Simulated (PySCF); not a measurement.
A series of related molecules.

All values: PBE0/pcSseg-1 (PySCF) at GFN2-xTB geometries, gas phase, one conformer each.

(1) Rank by the lowest Hirshfeld charge on any atom, highest value first.
A. `C([Si@@](C#N)(O[SiH3])C)C#C`
B. `C#CC[Si@@](C)(N)C#N`
C. `C#CC[Si@](C)(C#N)C(=O)O`
D. `C=N[Si@@](C#N)(C)CC#C`
E. `N#C[Si@H](CC#C)C`

(2) Rank by HOMO energy, highest first.
A. `C#CC[Si@@](C)(C#N)N=C`
B. `C#CC[Si@@](C)(C#N)O[SiH3]`
C. `FC([Si@](CC#C)(C#N)C)F`

(3) Rank by HOMO–LUMO gap, highest first.
A. `C(C#C)[Si@@H](C#N)C`
B. `FC([Si@](C)(CC#C)C#N)F`
C. `C#CC[Si@@](C)(C#N)NC=O`
D. `C#CC[Si@](C)(C#N)C=C`
E. `C#CC[Si@@](C)(C#N)N=C`

Answers

(1) E (-0.203 e), D (-0.227 e), C (-0.259 e), A (-0.297 e), B (-0.308 e).

(2) A (-7.59 eV), B (-7.84 eV), C (-7.99 eV).

(3) A (7.51 eV), B (7.36 eV), C (7.18 eV), D (6.71 eV), E (6.22 eV).

All values together:

| SMILES | change | formula | μ (D) | HOMO (eV) | LUMO (eV) | lowest IAO charge (e) | highest IAO charge (e) | lowest Hirshfeld charge (e) | highest Hirshfeld charge (e) |
| --- | --- | --- | --- | --- | --- | --- | --- | --- | --- |
| C#CC[Si@H](C)C#N | parent | C5H7NSi | 3.44 | -7.89 | -0.38 | -0.715 (C) | +0.937 (Si) | -0.203 (C/N) | +0.430 (Si) |
| C#CC[Si@@](C)(C#N)NC=O | H on Si replaced by NHCHO | C6H8N2OSi | 1.82 | -7.75 | -0.57 | -0.725 (C) | +1.173 (Si) | -0.257 (O) | +0.482 (Si) |
| C#CC[Si@](C)(C#N)C=C | H on Si replaced by vinyl | C7H9NSi | 3.81 | -7.76 | -1.05 | -0.714 (C) | +1.061 (Si) | -0.205 (C/N) | +0.445 (Si) |
| C#CC[Si@](C)(C#N)C(F)F | H on Si replaced by CHF2 | C6H7F2NSi | 2.99 | -7.99 | -0.64 | -0.712 (C) | +1.050 (Si) | -0.199 (C) | +0.436 (Si) |
| C#CC[Si@](C)(C#N)C(C)C | H on Si replaced by iPr | C8H13NSi | 3.57 | -7.72 | -0.14 | -0.713 (C) | +1.049 (Si) | -0.207 (C/N) | +0.442 (Si) |
| C#CC[Si@](C)(C#N)C(=O)O | H on Si replaced by COOH | C6H7NO2Si | 3.71 | -7.91 | -1.27 | -0.712 (C) | +1.028 (Si) | -0.259 (O) | +0.445 (Si) |
| C#CC[Si@@](C)(C#N)O[SiH3] | H on Si replaced by OSiH3 | C5H9NOSi2 | 3.90 | -7.84 | -0.45 | -0.873 (O) | +1.295 (Si) | -0.297 (O) | +0.503 (Si) |
| C#CC[Si@@](C)(C#N)N=C | H on Si replaced by N=CH2 | C6H8N2Si | 3.23 | -7.59 | -1.37 | -0.722 (C) | +1.175 (Si) | -0.227 (N) | +0.463 (Si) |
| C#CC[Si@@](C)(N)C#N | H on Si replaced by NH2 | C5H8N2Si | 3.83 | -7.70 | -0.13 | -0.834 (N) | +1.190 (Si) | -0.308 (N) | +0.469 (Si) |

Conformers: `[CH:1]#[C:2][CH2:3][Si@H:4]([CH3:5])[C:6]#[N:7]` with C2–C3–Si4–C5 -60°; `[CH:1]#[C:2][CH2:3][Si@@:4]([CH3:5])([C:6]#[N:7])[NH:8][CH:9]=[O:10]` with C2–C3–Si4–C5 -178°, C3–Si4–N8–C9 64°, Si4–N8–C9–O10 2°; `[CH:1]#[C:2][CH2:3][Si@:4]([CH3:5])([C:6]#[N:7])[CH:8]=[CH2:9]` with C2–C3–Si4–C5 -59°, C3–Si4–C8–C9 -72°; `[CH:1]#[C:2][CH2:3][Si@:4]([CH3:5])([C:6]#[N:7])[CH:8]([F:9])[F:10]` with C2–C3–Si4–C5 55°, C3–Si4–C8–F9 -170°; `[CH:1]#[C:2][CH2:3][Si@:4]([CH3:5])([C:6]#[N:7])[CH:8]([CH3:9])[CH3:10]` with C2–C3–Si4–C5 -67°, C3–Si4–C8–C9 177°; `[CH:1]#[C:2][CH2:3][Si@:4]([CH3:5])([C:6]#[N:7])[C:8](=[O:9])[OH:10]` with C2–C3–Si4–C5 53°, C3–Si4–C8–O9 1°, Si4–C8–O10–H -179°; `[CH:1]#[C:2][CH2:3][Si@@:4]([CH3:5])([C:6]#[N:7])[O:8][SiH3:9]` with C2–C3–Si4–C5 60°, C3–Si4–O8–Si9 44°; `[CH:1]#[C:2][CH2:3][Si@@:4]([CH3:5])([C:6]#[N:7])[N:8]=[CH2:9]` with C2–C3–Si4–C5 -54°, C3–Si4–N8–C9 -121°; `[CH:1]#[C:2][CH2:3][Si@@:4]([CH3:5])([NH2:6])[C:7]#[N:8]` with C2–C3–Si4–C5 -173°, C3–Si4–N6–H 40° and -176°.

Problem. Give the shifts from the parent, `C#CC[Si@H](C)C#N`.

Solution. 
| SMILES | change in μ (D) | change in HOMO (eV) | change in LUMO (eV) |
| --- | --- | --- | --- |
| C#CC[Si@@](C)(C#N)NC=O | -1.62 | +0.14 | -0.19 |
| C#CC[Si@](C)(C#N)C=C | +0.37 | +0.13 | -0.67 |
| C#CC[Si@](C)(C#N)C(F)F | -0.45 | -0.10 | -0.26 |
| C#CC[Si@](C)(C#N)C(C)C | +0.13 | +0.17 | +0.24 |
| C#CC[Si@](C)(C#N)C(=O)O | +0.27 | -0.02 | -0.89 |
| C#CC[Si@@](C)(C#N)O[SiH3] | +0.46 | +0.05 | -0.07 |
| C#CC[Si@@](C)(C#N)N=C | -0.21 | +0.30 | -0.99 |
| C#CC[Si@@](C)(N)C#N | +0.39 | +0.19 | +0.25 |

Cost: 9 timed runs behind this (PBE0/pcSseg-1 NMR shielding; inputs of 14 to 23 atoms) took 48 s to 1.9 min of wall time each (median 76 s), on one thread of Arm Neoverse N1. The hosts were shared, so the times are rough.
